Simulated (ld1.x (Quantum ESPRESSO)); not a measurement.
Scattering properties, TM potential for Yb (Z = 70)

- Element: Yb
- Generator: ld1.x (Quantum ESPRESSO) 7.5
- Type: norm-conserving Troullier–Martins (Kleinman–Bylander form)
- Functional: Wu–Cohen
- Relativity: scalar-relativistic
- Frozen core: [Kr] 4d10
- Valence charge: 24
- Reference configuration: 4f14 5s2 5p6 5d0 6s2 6p0
- Partial waves: 5s (bound): rc 1.55 bohr; 5p (bound): rc 1.95 bohr; 5d (bound, empty): rc 2.60 bohr; 4f (bound): rc 0.85 bohr
- Local potential: all-electron potential smoothed inside 1.80 bohr (lloc = -1)
- Core correction: none

Occupied shells without a wave of their own: 6s. They enter only through the test configuration that unscreens the potential.

The phase is arctan(r·u′/u) with u = r·R(r), unwrapped; energies in Ry, scanned from -6 to 5 Ry. A pole is an energy at which the radial function vanishes at the test radius. The pseudo phase is shifted by a multiple of π to meet the all-electron one at the reference energy, and phase errors are pseudo minus all-electron; the curves can meet again beyond the range given. Levels narrower than the energy grid can be missing from the lists of poles.

```tsv
channel	radius (bohr)	reference energy (Ry)	poles, all-electron	poles, pseudo	unbroken range about the reference energy with phases within 0.05 rad	phase error 1 Ry above the reference energy (rad)
s	2.84	-4.04	-4.01, 2.38	-4.01, 2.48	below -0.1	+0.000
p	2.84	-2.02	-1.89, 3.85	-1.89, 3.73	the whole range	-0.000
d	2.84	-0.05	0.82	0.82	the whole range	-0.000
f	2.84	-0.22	-0.20, 3.83	-0.20, 4.07	below 1.4	+0.007
```

Phases in the f channel:

```tsv
E (Ry)	all-electron	pseudo
-6.00	1.436	1.436
-5.48	1.431	1.431
-4.96	1.425	1.425
-4.44	1.418	1.418
-3.92	1.410	1.410
-3.40	1.400	1.400
-2.88	1.389	1.389
-2.36	1.375	1.375
-1.84	1.357	1.357
-1.32	1.333	1.333
-0.80	1.294	1.295
-0.28	1.004	1.006
0.24	-1.907	-1.905
0.76	-2.042	-2.035
1.28	-2.350	-2.321
1.80	-3.339	-3.221
2.32	-4.242	-4.177
2.84	-4.520	-4.484
3.36	-4.642	-4.614
3.88	-4.719	-4.691
4.40	-4.782	-4.748
4.92	-4.849	-4.800
```

The run behind this took 3.5 s (wall time) on one thread (processor not recorded).
